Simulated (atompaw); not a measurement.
# Plane-wave convergence, PAW (atompaw) potential for P

atompaw 4.2.0.5 input, output lines left out:

```
P 15
GGA-PBE loggrid 1500 logderivrange -3 5 201
3 3 0 0 0 0
3 1 3
0 0 0
c
c
v
c
v
2
1.65 1.20 1.65 1.30
y
3
n
y
3.35
n
y
-0.1
y
1.85
n
custom rrkj vanderbiltortho besselshape
3 0 vpsmatchnc
1.65
1.65
1.65
1.65
1.60
1.60
```

The pseudo-atom Hamiltonian at the reference potential is diagonalised in spherical Bessel functions j_l(qr) that vanish at 20 bohr, with q² up to the cutoff. All-electron valence levels (Ry): 3s -1.0213, 3p -0.4055.

How do the lowest levels (Ry) of each channel move with the cutoff, and are there ghosts?

```csv
cutoff (Ry),s #1,s #2,p #1,d #1,d #2,f #1,Σ f·Δε (mRy)
8,-1.0161,-0.0269,-0.3972,0.0640,0.1439,0.1141,35.6
12,-1.0204,-0.0274,-0.4042,0.0638,0.1426,0.1141,5.8
15,-1.0210,-0.0275,-0.4051,0.0637,0.1421,0.1141,2.2
21,-1.0211,-0.0275,-0.4053,0.0636,0.1413,0.1141,1.1
25,-1.0212,-0.0275,-0.4054,0.0636,0.1412,0.1141,0.7
35,-1.0213,-0.0275,-0.4055,0.0635,0.1410,0.1141,0.2
400,-1.0213,-0.0275,-0.4056,0.0635,0.1410,0.1141,0.0
```

Result: no extra level below or beside the all-electron valence levels (s, p, d, f tested); 10 mRy is reached at 12 Ry and 1 mRy at 25 Ry.

Time and hardware: the atompaw run behind this needed 0.42 s on one thread (processor not recorded).
